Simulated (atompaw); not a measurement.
Ca PAW (atompaw): all-electron and pseudo phase curves

- Element: calcium (Ca)
- Generator: atompaw 4.2.0.5
- Type: PAW
- Functional: PBE
- Relativity: scalar-relativistic
- Frozen core: [Ne]
- Valence charge: 10
- Reference configuration: 3s2 3p6 3d0 4s1 4p1
- Partial waves: 3s (bound): rc 1.30 bohr; 4s (bound): rc 2.70 bohr; 3p (bound): rc 1.45 bohr; 4p (bound): rc 2.70 bohr; 3d (bound, empty): rc 2.50 bohr; 3d channel at 1.2 Ry: rc 2.70 bohr; 4f channel at 0.3 Ry: rc 2.70 bohr
- Local potential: troulliermartins scheme with l = 4 at 1 Ry, radius 2.50 bohr
- Core correction: smooth core density matched at 1.55 bohr
- Augmentation charge: sinc compensation charge, radius 2.40 bohr; PAW radius 2.70 bohr; waves and projectors: custom polynom vanderbiltortho

The phase is arctan(r·u′/u) with u = r·R(r), unwrapped; energies in Ry, scanned from -6 to 5 Ry. A pole is an energy at which the radial function vanishes at the test radius. The pseudo phase is shifted by a multiple of π to meet the all-electron one at the reference energy, and phase errors are pseudo minus all-electron; the curves can meet again beyond the range given. Levels narrower than the energy grid can be missing from the lists of poles.

**Question.** For each channel, where are the poles, and over which energies does the pseudopotential scatter like the atom?

**Answer.**

| channel | radius (bohr) | reference energy (Ry) | poles, all-electron | poles, pseudo | unbroken range about the reference energy with phases within 0.05 rad | phase error 1 Ry above the reference energy (rad) |
| --- | --- | --- | --- | --- | --- | --- |
| s | 2.72 | -0.32 | -3.51, 2.57 | -3.51, 2.50 | below 4.9 | -0.004 |
| p | 2.72 | -0.14 | -2.05, 3.41 | -2.05, 2.89 | below 2.8 | -0.041 |
| d | 2.72 | -0.22 | 0.18, 4.56 | 0.18, 4.58 | below 1.9 | +0.001 |
| f | 2.72 | 0.30 | 3.90 | 1.46 | below 1.4 | +0.022 |

Phases in the s channel:

```tsv
E (Ry)	all-electron	pseudo
-6.00	1.404	1.404
-5.76	1.400	1.399
-5.52	1.395	1.394
-5.28	1.389	1.389
-5.04	1.382	1.382
-4.80	1.375	1.374
-4.56	1.365	1.365
-4.32	1.352	1.352
-4.08	1.332	1.331
-3.84	1.282	1.282
-3.60	-0.429	-0.430
-3.36	-1.712	-1.712
-3.12	-1.762	-1.762
-2.88	-1.787	-1.788
-2.64	-1.808	-1.808
-2.40	-1.828	-1.828
-2.16	-1.849	-1.850
-1.92	-1.874	-1.875
-1.68	-1.905	-1.905
-1.44	-1.942	-1.943
-1.20	-1.992	-1.992
-0.96	-2.061	-2.061
-0.72	-2.161	-2.161
-0.48	-2.321	-2.321
-0.24	-2.594	-2.594
0.00	-3.054	-3.055
0.24	-3.612	-3.615
0.48	-4.020	-4.024
0.72	-4.257	-4.261
0.96	-4.398	-4.402
1.20	-4.490	-4.494
1.44	-4.554	-4.558
1.68	-4.602	-4.606
1.92	-4.639	-4.644
2.16	-4.670	-4.676
2.40	-4.696	-4.702
2.64	-4.719	-4.726
2.88	-4.741	-4.748
3.12	-4.761	-4.770
3.36	-4.780	-4.791
3.60	-4.800	-4.813
3.84	-4.821	-4.836
4.08	-4.843	-4.862
4.32	-4.868	-4.892
4.56	-4.898	-4.928
4.80	-4.933	-4.973
```

Timing: the atompaw run behind this took 5.2 s on one thread (processor not recorded).
